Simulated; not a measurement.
**One reagent, a row of partners**

Four-centre ligand exchange: SiNH₅O ([NH2][SiH2][OH]) meets different reagents, and the same bond of it breaks. Each row is one chosen step, not always the lowest open to these reactants.

Gas-phase electronic energies, without zero-point energy, by CCSD(T) at an estimated basis limit (MP2 extrapolated from triple and quadruple zeta, plus CCSD(T) − MP2 in triple zeta); the program, def2-TZVPP and QZVPP, frozen cores, on PBE0-D4/def2-TZVP structures. Extrapolation: Hartree–Fock as exp(−7.88 √X), correlation as X^−2.97. All energies, in eV, count from the separated reactants, without counterpoise correction; the start and end structures are the complexes reached by relaxing down from the saddle, and deeper ones may exist. Brackets give SMILES, or, where every atom is bracketed, only which atoms are joined. Steps whose reference was doubtful or whose search ended elsewhere are left out.

| reactants | products | broken | formed | start structure | saddle | end structure | saddle by PBE-D4/TZ |
| --- | --- | --- | --- | --- | --- | --- | --- |
| SiNH₅O ([NH2][SiH2][OH]) + HCl | SiH₃ClO ([OH][SiH2][Cl]) + NH₃, still joined by a dative N–Si bond | Cl–H, N–Si | Cl–Si, H–N | -0.229 | 0.069 | -0.585 | -0.134 |
| SiNH₅O ([NH2][SiH2][OH]) + AsH₃ | SiAsH₅O ([OH][SiH2][AsH2]) + NH₃ | As–H, N–Si | As–Si, H–N | -0.144 | 1.323 | 0.226 | 1.017 |
| SiNH₅O ([NH2][SiH2][OH]) + PH₃ | SiPH₅O ([OH][SiH2][PH2]) + NH₃ | H–P, N–Si | H–N, P–Si | -0.146 | 1.581 | 0.329 | 1.189 |
| SiNH₅O ([NH2][SiH2][OH]) + CH₄ | CH₆OSi ([CH3][SiH2][OH]) + NH₃ | C–H, N–Si | C–Si, H–N | -0.039 | ? | 0.542 | 2.338 |

(1) What is the height of the saddle for SiNH₅O ([NH2][SiH2][OH]) + CH₄? (Judge from chemistry; the value comes from the calculation.)

(2) How do the PBE-D4 saddles lie against the coupled-cluster estimate?

The T1 diagnostic stays at or below 0.013. The filled d shells of As are correlated in sets not built for that, so values that involve them are less sure.

For scale, one of the runs: CCSD(T)/def2-TZVPP, 264 basis functions, launched by `dft run in.yaml --threads 8 --pin off --events-out ev --progress --plain --max-ram 19148MiB`. The run took 2.6 min on 8 CPU threads of an Arm Neoverse V2 (shared host), with 6.5 GiB of host memory at its peak.

Answers

(1) The calculation gives: 2.768 eV relative to the separated reactants, the highest of the series; above its start structure the barrier is 2.768 − (-0.039) ≈ 2.806 eV.

(2) All lower, by 0.203 to 0.430 eV.
